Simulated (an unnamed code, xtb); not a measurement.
One start relaxed at several levels (xtb for GFN2-xTB, else the unnamed code in def2-TZVP; the unnamed code runs unrestricted): [digermane]+ (intended: bonds 1 Ge–Ge, 6 Ge–H), every atom displaced at random, sigma 0.30 A.

```xyz
8

Ge    -0.0341    -1.0710     1.3245
Ge     0.1190     1.1947    -0.9447
H      0.7239    -1.9746     0.0352
H     -1.4792    -0.7259     1.1455
H      0.8557     0.1011     2.2093
H      1.5046     1.1147    -0.8620
H     -1.1483     1.3571    -0.6768
H     -0.5416     0.0042    -2.2313
```
Charge +1, spin multiplicity 2.

Bonds are judged by distance (1.2 times the sum of covalent radii, 1.32 for bridging hydrogen, 1.5 where pieces are held stiffly; atoms across a flat four-ring of two O, N, S or halogen bridges, and doubly bridged s-block atoms, are not joined).

The multiplicity alone is fixed; the levels may sit in different spatial states.

| level | first stationary point | lowering from it (kcal/mol) | final structure | point group | Ge–Ge bonds (Å) | Ge–H bonds (Å) | lowest mode (cm⁻¹) | rough cost (core-s, shared machine) |
|---|---|---|---|---|---|---|---|---|
| GFN2-xTB | minimum | 0.0 | same bonds | D3 (near D3d) | 2.604 | 1.510 | 78 | - |
| PBE | minimum | 0.0 | same bonds | D3d | 2.817 | 1.535 | 91 | 200 |
| PBE0 | minimum | 0.0 | same bonds | D3d | 2.799 | 1.524 | 96 | 300 |

GFN2-xTB: This xTB method has no spin polarisation; the multiplicity only sets the occupations.
PBE, PBE0: At the end point <S²> = 0.75.
